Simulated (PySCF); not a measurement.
Species: PF2I.
InChI=1S/F2IP/c1-4(2)3

The calculation used PySCF, PBE0-D3(BJ)/def2-SVP geometry optimisation, gas phase, def2 core potentials past Kr.

Take the most abundant isotopes and a rigid rotor. 

Problem. Give the principal moments of inertia and the rotational constants in GHz.

Solution. Ia = 70.08, Ib = 338.32, Ic = 378.25 u·Å²; 505379 MHz·u·Å²/I gives 7211, 1494 and 1336 MHz, that is A = 7.2114, B = 1.4938, C = 1.3361 GHz.

Problem. What kind of rotor is it?

Solution. A near-prolate asymmetric top. Ray's parameter κ = (2B − A − C)/(A − C) = -0.946; −1 is the prolate and +1 the oblate limit.

Problem. Is it planar, by Δ = Ic − Ia − Ib?

Solution. Not planar: Δ = Ic − Ia − Ib = -30.15 u·Å². For a rigid frame Δ = −2 Σ m c², so Σ m c² = 15.07 u·Å² lies off the ab plane. The atom farthest from that plane is 0.56 Å away.

Problem. Give the other two planar moments, Paa and Pbb, and the rms extents of the mass along the axes.

Solution. Paa = Σ m a² = (Ib + Ic − Ia)/2 = 323.24 and Pbb = Σ m b² = (Ia + Ic − Ib)/2 = 55.01 u·Å². With the mass M = 195.88 u, the rms extents √(P/M) along a, b and c are 1.28, 0.53, 0.28 Å.

Problem. Give the coordinates in the principal-axis frame, origin at the centre of mass.

Solution. The sense of each axis is arbitrary; atoms in the order of the calculation.
```json
{"atom": "F1", "mass (u)": "18.998", "a (Å)": "-1.955", "b (Å)": "1.203", "c (Å)": "-0.377"}
{"atom": "P2", "mass (u)": "30.974", "a (Å)": "-1.460", "b (Å)": "0.000", "c (Å)": "0.557"}
{"atom": "F3", "mass (u)": "18.998", "a (Å)": "-1.950", "b (Å)": "-1.204", "c (Å)": "-0.377"}
{"atom": "I4", "mass (u)": "126.904", "a (Å)": "0.941", "b (Å)": "0.000", "c (Å)": "-0.023"}
```

Problem. Predict some low-J microwave lines.

Solution. The dipole components are |μa| = 0.19 D, |μb| = 0.00 D, |μc| = 1.10 D; the mirror of this Cs structure is the ac plane, so μb vanishes by symmetry and there are no b-type lines. The squared components, which scale the intensities, stand as 0.03 : 1.00 (a : c). Some of the stronger lines:

```json
{"type": "c", "branch": "Q", "J(Ka,Kc)": "3(1,3) ← 3(0,3)", "MHz": "5337", "lower level (cm⁻¹)": "0.566"}
{"type": "c", "branch": "R", "J(Ka,Kc)": "2(1,1) ← 1(0,1)", "MHz": "11693", "lower level (cm⁻¹)": "0.094"}
{"type": "c", "branch": "R", "J(Ka,Kc)": "3(1,2) ← 2(0,2)", "MHz": "14760", "lower level (cm⁻¹)": "0.283"}
{"type": "c", "branch": "Q", "J(Ka,Kc)": "4(2,3) ← 4(1,3)", "MHz": "16607", "lower level (cm⁻¹)": "1.163"}
{"type": "c", "branch": "Q", "J(Ka,Kc)": "3(2,2) ← 3(1,2)", "MHz": "16918", "lower level (cm⁻¹)": "0.775"}
{"type": "c", "branch": "R", "J(Ka,Kc)": "5(1,4) ← 4(0,4)", "MHz": "21154", "lower level (cm⁻¹)": "0.942"}
{"type": "c", "branch": "R", "J(Ka,Kc)": "2(2,1) ← 1(1,1)", "MHz": "23128", "lower level (cm⁻¹)": "0.285"}
{"type": "c", "branch": "R", "J(Ka,Kc)": "3(2,1) ← 2(1,1)", "MHz": "25659", "lower level (cm⁻¹)": "0.484"}
{"type": "c", "branch": "Q", "J(Ka,Kc)": "5(3,3) ← 5(2,3)", "MHz": "28899", "lower level (cm⁻¹)": "2.193"}
{"type": "c", "branch": "R", "J(Ka,Kc)": "5(2,3) ← 4(1,3)", "MHz": "30861", "lower level (cm⁻¹)": "1.163"}
{"type": "c", "branch": "R", "J(Ka,Kc)": "3(3,1) ← 2(2,1)", "MHz": "37474", "lower level (cm⁻¹)": "1.057"}
{"type": "c", "branch": "R", "J(Ka,Kc)": "4(3,1) ← 3(2,1)", "MHz": "40294", "lower level (cm⁻¹)": "1.340"}
{"type": "c", "branch": "R", "J(Ka,Kc)": "4(3,2) ← 3(2,2)", "MHz": "40310", "lower level (cm⁻¹)": "1.340"}
{"type": "c", "branch": "Q", "J(Ka,Kc)": "5(4,2) ← 5(3,2)", "MHz": "40565", "lower level (cm⁻¹)": "3.157"}
{"type": "c", "branch": "R", "J(Ka,Kc)": "5(3,2) ← 4(2,2)", "MHz": "43106", "lower level (cm⁻¹)": "1.719"}
{"type": "c", "branch": "R", "J(Ka,Kc)": "4(4,1) ← 3(3,1)", "MHz": "51895", "lower level (cm⁻¹)": "2.307"}
{"type": "c", "branch": "Q", "J(Ka,Kc)": "5(5,1) ← 5(4,1)", "MHz": "52161", "lower level (cm⁻¹)": "4.510"}
{"type": "c", "branch": "R", "J(Ka,Kc)": "5(4,1) ← 4(3,1)", "MHz": "54726", "lower level (cm⁻¹)": "2.684"}
{"type": "c", "branch": "R", "J(Ka,Kc)": "5(4,2) ← 4(3,2)", "MHz": "54726", "lower level (cm⁻¹)": "2.684"}
{"type": "c", "branch": "R", "J(Ka,Kc)": "5(5,0) ← 4(4,0)", "MHz": "66318", "lower level (cm⁻¹)": "4.038"}
```

Problem. Estimate the classical rotational partition function at 25 K, 298.15 K and 500 K.

Solution. Point group Cs, symmetry number σ = 1; q = (√π/σ)·√((kT/h)³/(ABC)), k/h = 20836.6 MHz/K: 5550 at 25 K, 229000 at 298.15 K, 497000 at 500 K.

No PBE0-D3(BJ)/def2-SVP frequencies stand behind this structure, so it isn't proved a minimum. No vibrational averaging or centrifugal distortion is included, and the geometry carries the error of its method. Quadrupole hyperfine structure (127I) is left out.

On Intel Xeon Platinum 8375C at 2.90 GHz, one thread, no GPU, shared host with 128 logical CPUs at a one-minute load of 65, this took 11 s wall and 0.33 GiB of memory at its peak. These figures are those of the optimisation.
